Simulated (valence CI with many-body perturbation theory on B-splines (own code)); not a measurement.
# Forbidden lines of Mt CV

Computed by relativistic CI+MBPT: three valence electrons over a frozen Dirac-Fock core [He], a basis of 11 s, 11 p, 10 d, 8 f, 5 g, 2 h functions for each j, with the one-electron correlation potential Σ1 (screened to all orders), the two-electron term Σ2, the three-electron term Σ3, Breit, model QED; selected single and double excitations, second order for the rest, scaled by the run's own slope (own B-spline code, finite nucleus).

The last digits are not significant, and no measured levels were compared; by estimate large intervals hold to a few tenths of a per cent, small ones and those within an open d or f shell to about a per cent.

Lines 51 to 100 of 120 in falling wavelength, among levels below 361300 × 10³ cm⁻¹, chosen from the decays that carry over 1 % of a level's rate. Wavelengths and rates use the calculated energies. Electric multipoles are in the length gauge, E1 and E2 with the static RPA response of the core. Weak lines are less certain than strong ones. Lines between different terms over intervals too small for the method are left out, as are lines whose strength nearly cancels. The highest levels of a list are the least certain.

Levels are named by their leading jj configuration (3d3/2^4 stands for four electrons in 3d with j = 3/2), which in mixed levels can hold well under half, so a name can repeat and another be missing. Letters in brackets count levels of one name in rising energy.

```
λ vac (Å)                          Upper                       Lower  Type   A (s⁻¹)  Branch %
   0.3916             (2s^2 3p3/2) J=3/2          (2s^2 2p1/2) J=1/2    E2  2.08e+13      11.5
   0.3916             (2s^2 3p3/2) J=3/2          (2s^2 2p1/2) J=1/2    M1  2.66e+12       1.5
   0.3915         (2s 2p3/2 3p3/2) J=7/2  (2s 2p1/2 2p3/2) J=3/2 [a]    E2  1.28e+13       8.6
   0.3913     (2s 2p3/2 3p3/2) J=5/2 [a]      (2s 2p1/2 2p3/2) J=5/2    E2  1.25e+13       1.1
   0.3911     (2s 2p3/2 3p3/2) J=1/2 [b]  (2s 2p1/2 2p3/2) J=3/2 [b]    E2  1.82e+13       1.8
   0.3868     (2s 2p1/2 3d3/2) J=3/2 [a]          (2s^2 2p1/2) J=1/2    E2  4.52e+13       1.5
   0.3868  (2p1/2 2p3/2 3d3/2) J=5/2 [a]      (2s 2p1/2 2p3/2) J=1/2    E2  4.46e+13       2.5
   0.3866      (2p1/2 2p3/2 3d3/2) J=7/2  (2s 2p1/2 2p3/2) J=3/2 [b]    E2  9.27e+13       7.2
   0.3864         (2s 2p1/2 3d3/2) J=5/2          (2s^2 2p1/2) J=1/2    E2  1.32e+14       8.6
   0.3862          (2p1/2^2 3d3/2) J=3/2          (2s 2p1/2^2) J=1/2    E2  1.72e+14      10.3
   0.3859         (2s 2p3/2 3d3/2) J=7/2          (2s^2 2p3/2) J=3/2    E2  1.26e+14       1.4
   0.3850  (2p1/2 2p3/2 3d3/2) J=5/2 [a]      (2s 2p1/2 2p3/2) J=5/2    E2  5.52e+13       3.1
   0.3848      (2p1/2 2p3/2 3d3/2) J=7/2      (2s 2p1/2 2p3/2) J=5/2    E2  6.78e+13       5.3
   0.3845  (2p1/2 2p3/2 3d3/2) J=5/2 [a]  (2s 2p1/2 2p3/2) J=3/2 [a]    E2  6.40e+13       3.6
   0.3845  (2p1/2 2p3/2 3d3/2) J=3/2 [b]      (2s 2p1/2 2p3/2) J=5/2    E2  1.45e+14       1.2
   0.3845  (2p1/2 2p3/2 3d3/2) J=3/2 [a]  (2s 2p1/2 2p3/2) J=3/2 [a]    E2  1.26e+14       3.0
   0.3844      (2p1/2 2p3/2 3d3/2) J=7/2  (2s 2p1/2 2p3/2) J=3/2 [a]    E2  1.38e+13       1.1
   0.3843  (2p1/2 2p3/2 3d3/2) J=1/2 [a]  (2s 2p1/2 2p3/2) J=3/2 [a]    E2  1.56e+14       4.7
   0.3843  (2p1/2 2p3/2 3d3/2) J=1/2 [b]      (2s 2p1/2 2p3/2) J=5/2    E2  1.68e+14       1.4
   0.3838     (2s 2p3/2 3d3/2) J=1/2 [b]          (2s^2 2p3/2) J=3/2    E2  1.26e+14       1.1
   0.3835         (2s 2p3/2 3d5/2) J=9/2      (2s 2p1/2 2p3/2) J=5/2    M2  1.57e+12      16.1
   0.3835         (2s 2p3/2 3d5/2) J=9/2      (2s 2p1/2 2p3/2) J=5/2    E3  2.26e+11       2.3
   0.3830         (2s 2p3/2 3d5/2) J=9/2  (2s 2p1/2 2p3/2) J=3/2 [a]    E3  4.82e+11       4.9
   0.3793  (2p1/2 2p3/2 3d5/2) J=3/2 [a]      (2s 2p1/2 2p3/2) J=1/2    E2  7.28e+13       1.1
   0.3792  (2p1/2 2p3/2 3d5/2) J=5/2 [a]  (2s 2p1/2 2p3/2) J=3/2 [b]    E2  8.10e+13       1.2
   0.3789     (2s 2p1/2 3d5/2) J=5/2 [b]          (2s^2 2p1/2) J=1/2    E2  1.78e+14       2.2
   0.3788          (2p1/2^2 3d5/2) J=5/2          (2s 2p1/2^2) J=1/2    E2  1.72e+14       2.2
   0.3788         (2s 2p1/2 3d5/2) J=3/2          (2s^2 2p1/2) J=1/2    E2  2.12e+14       2.7
   0.3787  (2p1/2 2p3/2 3d5/2) J=3/2 [b]  (2s 2p1/2 2p3/2) J=3/2 [b]    E2  9.35e+13       1.0
   0.3786      (2p1/2 2p3/2 3d5/2) J=1/2  (2s 2p1/2 2p3/2) J=3/2 [b]    E2  1.49e+14       1.6
   0.3786     (2s 2p3/2 3d5/2) J=5/2 [a]          (2s^2 2p3/2) J=3/2    E2  1.10e+14       1.5
   0.3783     (2s 2p3/2 3d5/2) J=3/2 [a]          (2s^2 2p3/2) J=3/2    E2  2.09e+14       3.0
   0.3780         (2s 2p3/2 3d5/2) J=1/2          (2s^2 2p3/2) J=3/2    E2  2.14e+14       2.5
   0.3779  (2p1/2 2p3/2 3d5/2) J=7/2 [a]      (2s 2p1/2 2p3/2) J=5/2    E2  1.31e+13       1.5
   0.3778      (2p1/2 2p3/2 3d5/2) J=9/2      (2s 2p1/2 2p3/2) J=5/2    E2  1.82e+14      22.2
   0.3775  (2p1/2 2p3/2 3d5/2) J=7/2 [a]  (2s 2p1/2 2p3/2) J=3/2 [a]    E2  1.65e+14      18.6
   0.3770     (2s 2p3/2 3d5/2) J=7/2 [b]          (2s^2 2p3/2) J=3/2    E2  1.33e+14       4.2
   0.3734          (2p1/2^2 5f5/2) J=5/2       (2p1/2^2 2p3/2) J=3/2    E2  1.17e+13       1.2
   0.3731             (2s^2 5p3/2) J=3/2          (2s^2 2p3/2) J=3/2    E2  2.60e+12       1.3
   0.3731     (2s 2p1/2 5f7/2) J=7/2 [a]  (2s 2p1/2 2p3/2) J=3/2 [b]    E2  1.48e+13       1.6
   0.3727         (2s 2p1/2 5f7/2) J=5/2      (2s 2p1/2 2p3/2) J=1/2    E2  3.46e+13       3.7
   0.3727          (2p1/2^2 5f7/2) J=7/2       (2p1/2^2 2p3/2) J=3/2    E2  4.88e+13       5.3
   0.3727     (2s 2p1/2 5f7/2) J=7/2 [b]  (2s 2p1/2 2p3/2) J=3/2 [b]    E2  2.88e+13       3.1
   0.3727         (2s 2p1/2 5f7/2) J=5/2  (2s 2p1/2 2p3/2) J=3/2 [b]    E2  1.11e+13       1.2
   0.3714             (2s^2 5f5/2) J=5/2          (2s^2 2p3/2) J=3/2    E2  1.17e+13       1.1
   0.3711     (2s 2p1/2 5f7/2) J=7/2 [a]  (2s 2p1/2 2p3/2) J=3/2 [a]    E2  3.23e+13       3.4
   0.3711         (2s 2p1/2 5f7/2) J=9/2      (2s 2p1/2 2p3/2) J=5/2    E2  4.47e+13       4.7
   0.3710     (2s 2p1/2 5f7/2) J=7/2 [b]      (2s 2p1/2 2p3/2) J=5/2    E2  9.86e+12       1.0
   0.3707             (2s^2 5f7/2) J=7/2          (2s^2 2p3/2) J=3/2    E2  4.51e+13       4.6
   0.3156         (2s 2p1/2 4p3/2) J=5/2          (2s 2p1/2^2) J=1/2    E2  8.23e+12       2.8
```

The calculation behind this needed 42 s on one thread of AMD EPYC 9R45 (Zen 5). The host was shared with other jobs, which can slow a run.
